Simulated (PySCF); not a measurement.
# Fractional electron number in Po⁻ (polonium, charge -1)

The 6p beta orbital of [Xe] 4f14 5d10 6s2 6p5 is emptied in steps (occupation f), with all orbitals relaxed, ending at [Xe] 4f14 5d10 6s2 6p4. Computed with PySCF 2.14 in aug-cc-pVDZ-PP with ECP60MDF (5s4p3d, 32 functions), with scalar relativity through the core potential. The exact energy is a straight line in f; departures are measured from the line between the end points of the same method.

```
  f  LDA (eV)  PBE (eV)  PBE0 (eV)  r2SCAN (eV)  LC-wPBE (eV)  BHandHLYP (eV)  MN15 (eV)  r2SCAN0 (eV)
  1     0.000     0.000      0.000        0.000         0.000           0.000      0.000         0.000
0.9    -0.258    -0.248     -0.171       -0.228         0.033          -0.102     -0.119        -0.158
0.7    -0.614    -0.587     -0.405       -0.534         0.073          -0.246     -0.285        -0.369
0.5    -0.744    -0.709     -0.489       -0.636         0.083          -0.301     -0.345        -0.438
0.3    -0.634    -0.604     -0.415       -0.533         0.068          -0.260     -0.289        -0.367
0.1    -0.275    -0.262     -0.180       -0.228         0.028          -0.114     -0.119        -0.157
  0     0.000     0.000      0.000        0.000         0.000           0.000      0.000         0.000
```

| method | E(f=0) − E(f=1) (eV) | −ε at f=1 (eV) | −ε at f=0.5 (eV) |
| --- | --- | --- | --- |
| LDA | 2.229 | -0.615 | 2.171 |
| PBE | 1.966 | -0.762 | 1.918 |
| PBE0 | 1.910 | 0.023 | 1.882 |
| r2SCAN | 1.889 | -0.634 | 1.893 |
| LC-wPBE | 1.817 | 2.198 | 1.802 |
| BHandHLYP | 1.849 | 0.736 | 1.808 |
| MN15 | 1.953 | 0.646 | 1.939 |
| r2SCAN0 | 1.879 | 0.131 | 1.886 |

Orbital energy along the path (eV):

```csv
f,LDA,PBE,PBE0,r2SCAN,LC-wPBE,BHandHLYP,MN15,r2SCAN0
1,0.615,0.762,-0.023,0.634,-2.198,-0.736,-0.646,-0.131
0.9,0.094,0.256,-0.374,0.144,-2.100,-0.926,-0.875,-0.473
0.7,-1.005,-0.803,-1.110,-0.868,-1.937,-1.345,-1.381,-1.177
0.5,-2.171,-1.918,-1.882,-1.893,-1.802,-1.808,-1.939,-1.886
0.3,-3.394,-3.079,-2.680,-2.906,-1.679,-2.309,-2.524,-2.581
0.1,-4.658,-4.279,-3.498,-3.923,-1.559,-2.850,-3.053,-3.278
0,-5.301,-4.889,-3.910,-4.412,-1.507,-3.134,-3.226,-3.603
```

At f = 1 the orbital energy is positive for LDA, PBE, r2SCAN: only the finite basis holds the electron.

Run times: 8 timed runs behind this took 1.8 to 8.2 s of wall time each (median 6.2 s), on one thread of Arm Neoverse V2. The hosts were shared, so the times are rough.
